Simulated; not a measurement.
Q: Lr2+, 101 electrons, occupied as [Rn] 5f14 7s(up 1, down 0) (the NIST ground configuration). Calculated with a radial shooting solver on a logarithmic mesh with Libxc functionals: scalar-relativistic Kohn-Sham, r2SCAN, spin-polarised, spherical densities, finite nucleus; meta-GGA in the generalised Kohn-Sham scheme; Fermi nuclear charge, rms radius 5.95 fm (estimated from 0.836 A^(1/3) + 0.57 fm). Some entries of the table are withheld. Estimate them.

orbital  occ.  eigenvalue (hartree)  <1/r> (bohr^-1)  <r> (bohr)
1s up       1             -5656.624            153.0     0.01142
1s down     1             -5656.624            153.0     0.01142
2s up       1             -1108.797            36.17     0.04789
2s down     1             -1108.797            36.17     0.04789
2p up       3             -878.2309            27.99     0.04633
2p down     3             -878.2307            27.99     0.04633
3s up       1             -290.7531            13.15      0.1240
3s down     1             -290.7530            13.15      0.1240
3p up       3             -228.1679            10.91      0.1311
3p down     3             -228.1678            10.91      0.1311
3d up       5             -183.0538            9.950      0.1202
3d down     5             -183.0536            9.950      0.1202
4s up       1             -79.51298            5.761      0.2657
4s down     1             -79.51245            5.761      0.2657
4p up       3             -59.12641            4.896      0.2913
4p down     3             -59.12579            4.896      0.2913
4d up       5             -41.84490            4.405      0.3010
4d down     5             -41.84423            4.405      0.3010
4f up       7             -24.73712            4.059      0.2898
4f down     7             -24.73661            4.059      0.2898
5s up       1             -19.09511            2.668      0.5373
5s down     1             -19.09470            2.668      0.5373
5p up       3             -12.54534            2.251      0.6115
5p down     3             -12.54501            2.251      0.6115
5d up       5              -6.53166            1.899      0.7026
5d down     5              -6.53081            1.900      0.7026
6s up       1              -3.25924              (1)       1.176
6s down     1              -3.25917              (2)       1.176
6p up       3              -1.73253              (3)       1.496
6p down     3              -1.72917              (4)       1.486
5f up       7              -1.04966            1.351      0.9846
5f down     7              -1.04704            1.354      0.9814
7s up       1                   (5)           0.4161       3.003
7s down     0                   (6)           0.4170       3.032

A: 
(1) 6s up <1/r> (bohr^-1): 1.136
(2) 6s down <1/r> (bohr^-1): 1.135
(3) 6p up <1/r> (bohr^-1): 0.8643
(4) 6p down <1/r> (bohr^-1): 0.8689
(5) 7s up eigenvalue (hartree): -0.68800
(6) 7s down eigenvalue (hartree): -0.61518

Time and hardware: the run behind this needed 0.34 s of wall time on one thread (processor not recorded).
